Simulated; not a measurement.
Og I, configuration [Rn] 5f14 6d10 7s2 7p6 (a chosen configuration; the ground configuration is not known). Method: Dirac Kohn-Sham, LDA (Slater exchange, Perdew-Wang correlation), spin-unpolarised, spherical densities, finite nucleus; Fermi nuclear charge, rms radius 6.14 fm (estimated from 0.836 A^(1/3) + 0.57 fm); computed with a radial shooting solver on a logarithmic mesh with Libxc functionals.

Radial electron density D(r) = 4 pi r^2 rho(r):

| r (bohr) | D(r) (e/bohr) |
|---|---|
| 0.0009489 | 101.2 |
| 0.001296 | 130.9 |
| 0.001785 | 164.2 |
| 0.002458 | 196.5 |
| 0.003386 | 221.4 |
| 0.004662 | 231.5 |
| 0.006421 | 222.3 |
| 0.008772 | 201.0 |
| 0.01208 | 186.3 |
| 0.01664 | 200.1 |
| 0.02291 | 232.7 |
| 0.03155 | 237.5 |
| 0.04345 | 207.6 |
| 0.05983 | 216.0 |
| 0.08174 | 248.8 |
| 0.1126 | 203.9 |
| 0.155 | 181.4 |
| 0.2135 | 191.4 |
| 0.294 | 111.2 |
| 0.4049 | 85.94 |
| 0.5531 | 75.17 |
| 0.7617 | 42.12 |
| 1.049 | 24.47 |
| 1.445 | 13.37 |
| 1.989 | 6.427 |
| 2.74 | 2.819 |
| 3.743 | 1.006 |
| 5.154 | 0.2123 |
| 7.098 | 0.02037 |
| 9.775 | 0.0006711 |

D(r) has 5 maxima, at r = 0.00470, 0.0278, 0.0817, 0.194, 0.442 bohr, and minima at 0.0124, 0.0490, 0.141, 0.377 bohr, inside which lie 2.36, 10.38, 30.20, 63.89 electrons.

The run behind this took 0.3 s (wall time) on one thread of Arm Neoverse N1. The host was shared with other jobs, which can slow a run.
